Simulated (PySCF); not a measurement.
Intended: CH4OZn, triplet, at the geometry of the source list (a higher spin typed on purpose: for a closed-shell molecule this is an excited state), CASSCF(10,8)/6-31G* (PySCF).

Input for PySCF:
```python
from pyscf import gto, scf, mcscf
import numpy

mol = gto.M(
    atom='''
Zn    0.06480000   -0.50570000    0.53510000
C    -0.10660000    1.10470000   -0.62310000
H    -0.85530000    1.78800000   -0.24170000
H    -0.41050000    0.79780000   -1.61660000
H     0.82600000    1.64450000   -0.70700000
O     0.38240000   -2.14860000    0.95780000
H     0.09920000   -2.68060000    1.69540000
''',
    basis='6-31g*',
    spin=2,
    verbose=4,
)

mf = scf.ROHF(mol)
mf.kernel()
mc = mcscf.CASSCF(mf, 8, 10)
mc.fix_spin_(ss=2.0)
mc.max_cycle_macro = 1
mc.kernel()
occ = numpy.linalg.eigvalsh(mc.fcisolver.make_rdm1(mc.ci, mc.ncas, mc.nelecas))[::-1]
ss = mc.fcisolver.spin_square(mc.ci, mc.ncas, mc.nelecas)[0]
print('natural occupations', occ.round(4), ' <S^2>', round(ss, 4))
```

Output, abridged:

```
CAS (6e+4e, 8o), ncore = 19, nvir = 43
max_cycle_macro = 1
max_cycle_micro = 4
conv_tol = 1e-07
conv_tol_grad = None
orbital rotation max_stepsize = 0.02
orbital rotation threshold for CI restart = 0.01
augmented hessian ah_max_cycle = 30
augmented hessian ah_conv_tol = 1e-12
augmented hessian ah_linear dependence = 1e-14
augmented hessian ah_level shift = 1e-08
augmented hessian ah_start_tol = 2.5
augmented hessian ah_start_cycle = 3
augmented hessian ah_grad_trust_region = 3
kf_trust_region = 3
kf_interval = 4
ci_response_space = 4
ci_grad_trust_region = 3
with_dep4 0
natorb = False
canonicalization = True
sorting_mo_energy = False
ao2mo_level = 2
internal_rotation = False
******** <class 'pyscf.fci.addons.SpinPenaltyFCISolver'> ********
max. cycles = 50
conv_tol = 1e-08
davidson only = True
linear dependence = 1e-12
level shift = 0.001
max iter space = 12
nroots = 1
pspace_size = 400
spin = None
CASCI E = -1892.36737493461  S^2 = 2.0000000
Set conv_tol_grad to 0.000316228
macro iter   1 ( 21 JK    4 micro), CASSCF E = -1892.38206767638  dE = -1.46927418e-02  S^2 = 2.0000000
               |grad[o]|=0.0191  |grad[c]|=0.0247  |ddm|=0.0525  |maxRot[o]|=0.312
1-step CASSCF not converged,   1 macro ( 21 JK   4 micro) steps
CASSCF canonicalization
Density matrix diagonal elements [1.99978678 1.99447097 1.99049704 1.97831537 1.00189154 1.00196077
 0.0155112  0.01756633]
CASSCF energy = -1892.38206767638
CASCI E = -1892.38206767638  E(CI) = -19.8548564638677  S^2 = 2.0000000
natural occupations [1.9999 1.9967 1.9897 1.9796 1.0033 1.0001 0.0207 0.0101]  <S^2> 2.0
```

Q: Why isn't this the intended calculation, and what should change?

A: max_cycle_macro is too small. The run doesn't converge: `1-step CASSCF not converged,   1 macro ( 21 JK   4 micro) steps`. Mend: leave the default.
```diff
 mc.fix_spin_(ss=2.0)
-mc.max_cycle_macro = 1
 mc.kernel()
```
The mended run converges to -1892.41725 Eh.
